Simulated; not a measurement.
Isolated molecules relaxed with PBE0-D4/def2-TZVP; ΔE leaves out vibrations. CCSD(T)/CBS is the MP2 limit (def2-TZVPP, def2-QZVPP) plus CCSD(T) − MP2 in def2-TZVPP, frozen cores. This one scheme is used for every species. Functionals use def2-TZVPP. One conformer a species, not always the lowest.

Consider the substitution at a C–O bond: `CC1=CC(C)=[O+][Al-]([CH3])([OH])[O]1` + `OB(O)O` → `CC1=CC(C)=[O+][B-](O)(O)O1` + `[CH3][Al]([OH])[OH]`.

```json
{"level": "PBE0-D4", "ΔE (kJ/mol)": "145.2"}
{"level": "ωB97X-V", "ΔE (kJ/mol)": "144.1"}
{"level": "MP2/def2-TZVPP", "ΔE (kJ/mol)": "138.9"}
{"level": "HF/def2-QZVPP", "ΔE (kJ/mol)": "176.9"}
```

(1) What does CCSD(T)/CBS give? (Estimate.)

Largest T1 diagnostic among the species: 0.016.

Answers

(1) The program gave: +144.2 kJ/mol. The listed levels differ from it by 1.0, -0.1, -5.3, 32.7 kJ/mol.

In def2-TZVPP, CCSD(T) changes the Hartree–Fock value by −32.9 kJ/mol (the triples alone add −4.8 kJ/mol) and MP2 changes it by −36.1 kJ/mol. From PBE to PBE0 (25 % exact exchange), in def2-TZVPP and without D4, ΔE moves by +8.3 kJ/mol.

CCSD(T)/CBS has its own doubt, a few kJ/mol and more with outer-core shells, so smaller differences from it don't rank the levels.

Wall times of runs on species here (7 to 21 atoms): PBE0-D4/def2-TZVPP single point (4 runs), 1.3 to 11 s each on 2 to 5 threads, plus one NVIDIA H100 GPU for 2 of the runs; PBE0-D4/def2-TZVP vibrational analysis, 60 s on 4 threads. They ran on AMD EPYC 7R13 or Arm Neoverse V1. The hosts and some GPUs were shared, so the times are rough. The program was a development build.
